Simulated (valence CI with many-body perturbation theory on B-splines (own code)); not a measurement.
# Fm LXXXVIII: key properties

Method: configuration interaction combined with many-body perturbation theory (CI+MBPT): three valence electrons over a frozen Dirac-Fock core [Ne], radial functions for each j: 9 s, 9 p, 8 d, 6 f, 3 g, 1 h, with the one-electron correlation potential Σ1 (screened to all orders), the two-electron term Σ2, the three-electron term Σ3, Breit, model QED; selected single and double excitations, second order for the rest, scaled by the run's own slope (own B-spline code, finite nucleus).

No measured spectrum was set against this ion. As an estimate, large intervals hold to a few tenths of a per cent, small ones and those within an open d or f shell to about a per cent.

Levels are named by their leading jj configuration (3d3/2^4 stands for four electrons in 3d with j = 3/2), which in mixed levels can hold well under half, so a name can repeat and another be missing.

Rates and lifetimes use the calculated energies. Strong lines usually hold to 10 to 20 %, long lifetimes can be off by a factor of two.

(1) What is the ground level?

(2) What is the ionisation energy?

(3) What are the static dipole polarisabilities of the lowest levels?

(4) How well does LS coupling describe the low levels?

(5) Among levels below 296.15 Ry, which E1 lines absorb most strongly from the ground level?

## Answers

(1) (3s^2 3p1/2) J=1/2, composition 100 % 3s2 3p 2P°, g = 0.626.

(2) 14402 eV; NIST lists 14400 ± 250 eV (theoretical).

(3) (3s^2 3p1/2) J=1/2 0.000525 bohr³, of which the core gives 1.07e-05.

(4) Among the lowest 20 levels the leading LS term, summed over configurations, holds 60 % on average. For single configurations the figures are 56 % in LS and 92 % in jj coupling. Terms mix most in the J = 5/2 level at 209.67 Ry, where the leading one holds 37 %.

(5) to (3s^2 3d3/2) J=3/2 at 0.6271 nm, f = 0.888; to (3s 3p1/2 3p3/2) J=1/2 at 0.6429 nm, f = 0.325; to (3s 3p1/2 3p3/2) J=3/2 at 0.6507 nm, f = 0.0800.

Cost: the run behind this took 16 s of wall time on one thread of Arm Neoverse V1. The host was shared with other jobs.
